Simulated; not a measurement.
Results of a calculation; reference values are marked as such.
How relativity changes the ionisation of the rutherfordium ion Rf10+ ([Rn] 5f8) to Rf11+ ([Rn] 5f7). Spin-unpolarised spherical Kohn-Sham, PBE, point nucleus unless stated (finite: rms radius 5.9532 fm), a radial shooting solver on a logarithmic mesh with Libxc functionals. A level marked "c x" has the speed of light scaled by that factor and shares open shells by 2j + 1; other Dirac levels either fill j = l - 1/2 first or share by 2j + 1.

non-rel.: E(Rf10+) (hartree) -34309.8855; E(Rf11+) (hartree) -34301.9877; IE (eV) 214.91; HOMO 6p; <r> HOMO (bohr) 1.300
scalar-rel.: E(Rf10+) (hartree) -38495.9013; E(Rf11+) (hartree) -38488.6041; IE (eV) 198.57; HOMO 6p; <r> HOMO (bohr) 1.236
scalar-rel., finite nucleus: E(Rf10+) (hartree) -38431.9931; E(Rf11+) (hartree) -38424.6937; IE (eV) 198.63; HOMO 6p; <r> HOMO (bohr) 1.236
Dirac, 2j+1 shares: E(Rf10+) (hartree) -38750.2508; E(Rf11+) (hartree) -38742.9936; IE (eV) 197.48; HOMO 6p3/2; <r> HOMO (bohr) 1.280
Dirac, low j first: E(Rf10+) (hartree) -38750.6138; E(Rf11+) (hartree) -38743.4332; IE (eV) 195.39; HOMO 6p3/2; <r> HOMO (bohr) 1.280
Dirac, 2j+1 shares, finite nucleus: E(Rf10+) (hartree) -38684.2742; E(Rf11+) (hartree) -38677.0143; IE (eV) 197.55; HOMO 6p3/2; <r> HOMO (bohr) 1.279
Dirac, c x 1.25: E(Rf10+) (hartree) -36747.8100; E(Rf11+) (hartree) -36740.3056; IE (eV) 204.20; HOMO 6p3/2; <r> HOMO (bohr) 1.285
Dirac, c x 10: E(Rf10+) (hartree) -34341.2288; E(Rf11+) (hartree) -34333.3367; IE (eV) 214.75; HOMO 6p3/2; <r> HOMO (bohr) 1.299
Dirac, c x 100: E(Rf10+) (hartree) -34310.1982; E(Rf11+) (hartree) -34302.3004; IE (eV) 214.91; HOMO 6p3/2; <r> HOMO (bohr) 1.300

NIST Atomic Spectra Database: 193 eV (theoretical). The relativistic part of the total energy of Rf10+ is -4374 hartree (Dirac, 2j+1 shares, finite nucleus), 13 % of the non-relativistic value. Spin polarisation and multiplet splitting of open shells are left out at every level.

Beside tabulated values, note that relativity, absent from the non-relativistic runs, is large for the heavy elements, and spin-unpolarised runs miss the spin-polarisation part of the exchange energy of open shells, and scalar-relativistic runs lack spin-orbit coupling.

Timing: 18 timed runs behind this took 0.14 to 0.22 s of wall time each (median 0.2 s), on one thread (processor not recorded).
